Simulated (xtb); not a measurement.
xtb input:

```bash
xtb mol.xyz --gfn 1 --sp --chrg 0 --uhf 0
```
mol.xyz:
```
3

Cd     0.00000000     0.00000000     0.00000000
I     -0.00000000    -0.00000000    -2.61217278
I      0.00000000     0.00000000     2.61217278
```

### Question
Predict the final energy.

### Answer
-8.82677 Eh (GFN1-xTB).
